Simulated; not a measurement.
Species: Br. Configuration: [Ar] 3d10 4s2 4p5 (the NIST ground configuration). Calculated with a radial shooting solver on a logarithmic mesh with Libxc functionals: scalar-relativistic Kohn-Sham, exchange-only LDA, spin-polarised, spherical densities, point nucleus; open shells are filled with parallel spins first.

Local quantities along the radius. ELF = 1/(1 + alpha^2) is the electron localisation function; alpha = (tau - tau_W)/tau_unif compares the Pauli kinetic energy density with that of the uniform gas (summed over spins); s = |grad rho|/(2 (3 pi^2)^(1/3) rho^(4/3)) is the reduced gradient; r v_xc is r times the local exchange-correlation potential of spin up (hartree bohr); -r V(r) is the screened charge that the Kohn-Sham potential of spin up presents (atomic units). tau is taken from the large components.

r (bohr),ELF,alpha,s,r v_xc,-r V(r)
0.001883,1.000,0.01945,0.5388,-0.05857,34.72
0.002472,1.000,0.01991,0.5057,-0.07538,34.63
0.003245,1.000,0.02091,0.4837,-0.09659,34.52
0.004259,0.999,0.02266,0.4713,-0.1231,34.36
0.005591,0.999,0.02547,0.4675,-0.1557,34.16
0.007338,0.999,0.02998,0.4724,-0.1950,33.90
0.009632,0.999,0.03736,0.4865,-0.2412,33.56
0.01254,0.998,0.04960,0.5106,-0.2919,33.13
0.01646,0.995,0.07272,0.5485,-0.3479,32.58
0.02161,0.986,0.1195,0.6026,-0.4038,31.87
0.02836,0.952,0.2244,0.6726,-0.4535,31.00
0.03723,0.815,0.4757,0.7412,-0.4916,29.93
0.04887,0.495,1.011,0.7360,-0.5199,28.63
0.06414,0.299,1.530,0.5476,-0.5583,27.09
0.08419,0.410,1.201,0.3233,-0.6358,25.30
0.1105,0.683,0.6817,0.3096,-0.7422,23.23
0.1451,0.789,0.5178,0.4401,-0.8254,20.92
0.1904,0.635,0.7575,0.6042,-0.8425,18.41
0.2499,0.281,1.600,0.5494,-0.8269,15.74
0.328,0.366,1.317,0.2357,-0.9042,12.98
0.4306,0.704,0.6491,0.2733,-1.045,10.25
0.5651,0.772,0.5428,0.4800,-1.091,7.756
0.7418,0.592,0.8296,0.7528,-0.9930,5.734
0.9659,0.241,1.774,0.8757,-0.8476,4.202
1.268,0.299,1.530,0.5511,-0.8152,2.991
1.664,0.730,0.6084,0.5596,-0.8554,2.058
2.184,0.802,0.4975,0.8484,-0.8225,1.352
2.867,0.652,0.7307,1.350,-0.6947,0.8705
3.763,0.327,1.434,2.327,-0.5111,0.5525
4.94,0.070,3.633,4.598,-0.3213,0.3277
6.484,0.006,12.92,10.94,-0.1664,0.1670

On this mesh the ELF has minima near r = 0.064, 0.29, 1.1 bohr, which separate the shells, and maxima near 0.15 (0.79), 0.57 (0.77), 1.9 (0.80).

Cost: the run behind this took 0.19 s (wall time) on one thread (processor not recorded).
